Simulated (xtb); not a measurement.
xtb input (GFN2-xTB):

```bash
xtb mol.xyz --gfn 2 --sp --chrg 0 --uhf 1
```
mol.xyz:
```
4

C      0.02588439     0.01144456    -1.23030756
C      0.01695385     0.00512397     0.11335967
C      0.11826473     0.03420598     1.38645749
H     -0.96661781    -0.30464710    -1.61705762
```

End of the output:

```
         :::::::::::::::::::::::::::::::::::::::::::::::::::::
         ::                     SUMMARY                     ::
         :::::::::::::::::::::::::::::::::::::::::::::::::::::
         :: total energy              -6.626978848644 Eh    ::
         :: gradient norm              0.103394052073 Eh/a0 ::
         :: HOMO-LUMO gap              0.653917451935 eV    ::
         ::.................................................::
         :: SCC energy                -6.755271652591 Eh    ::
         :: -> isotropic ES           -0.010688500760 Eh    ::
         :: -> anisotropic ES         -0.000628779080 Eh    ::
         :: -> anisotropic XC          0.013228053017 Eh    ::
         :: -> dispersion             -0.001291143172 Eh    ::
         :: repulsion energy           0.128292803947 Eh    ::
         :: add. restraining           0.000000000000 Eh    ::
         :: total charge              -0.000000000000 e     ::
         :::::::::::::::::::::::::::::::::::::::::::::::::::::

           -------------------------------------------------
          |                Property Printout                |
           -------------------------------------------------

    * Orbital Energies and Occupations

         #    Occupation            Energy/Eh            Energy/eV
      -------------------------------------------------------------
         1        2.0000           -0.6601248             -17.9629
         2        2.0000           -0.6325405             -17.2123
         3        2.0000           -0.5401425             -14.6980
         4        2.0000           -0.4835022             -13.1568
         5        2.0000           -0.4819864             -13.1155
         6        2.0000           -0.4287218             -11.6661
         7        1.0000           -0.3957699             -10.7694 (HOMO)
         8        0.0000           -0.3717388             -10.1155 (LUMO)
         9                         -0.2021313              -5.5003
        10                         -0.1728472              -4.7034
        11                          0.1338540               3.6424
        12                          0.2450955               6.6694
        13                          0.9630373              26.2056
Note: The following floating-point exceptions are signalling: IEEE_DENORMAL
normal termination of xtb
      -------------------------------------------------------------
                  HL-Gap            0.0240310 Eh            0.6539 eV
             Fermi-level           -0.3980001 Eh          -10.8301 eV

     #   Z          covCN         q      C6AA      α(0)
     1   6 C        1.903    -0.045    32.318     9.181
     2   6 C        1.961     0.051    29.769     8.811
     3   6 C        0.981    -0.124    39.926    10.613
     4   1 H        0.921     0.118     1.629     1.996

 Mol. C6AA /au·bohr⁶  :        350.960419
 Mol. C8AA /au·bohr⁸  :       9667.584687
 Mol. α(0) /au        :         30.601672

Wiberg/Mayer (AO) data.
largest (>0.10) Wiberg bond orders for each atom

 ---------------------------------------------------------------------------
     #   Z sym  total        # sym  WBO       # sym  WBO       # sym  WBO
 ---------------------------------------------------------------------------
     1   6 C    3.353 --     2 C    1.931     4 H    0.931     3 C    0.491
     2   6 C    3.954 --     3 C    2.000     1 C    1.931
     3   6 C    2.522 --     2 C    2.000     1 C    0.491
     4   1 H    0.985 --     1 C    0.931
 ---------------------------------------------------------------------------

Topologies differ in total number of bonds
Writing topology from bond orders to xtbtopo.mol

molecular dipole:
                 x           y           z       tot (Debye)
 q only:       -0.244      -0.076      -0.571
   full:       -0.382      -0.120      -0.921       2.553
molecular quadrupole (traceless):
                xx          xy          yy          xz          yz          zz
 q only:        0.364       0.183      -0.159       0.887       0.283      -0.205
  q+dip:        1.011       0.520      -0.467       1.872       0.598      -0.544
   full:        1.734       0.028       1.640       1.770       0.578      -3.374

           -------------------------------------------------
          | TOTAL ENERGY               -6.626978848644 Eh   |
          | GRADIENT NORM               0.103394052073 Eh/α |
          | HOMO-LUMO GAP               0.653917451935 eV   |
           -------------------------------------------------

------------------------------------------------------------------------
------------------------------------------------------------------------
 total:
 SCF:
```
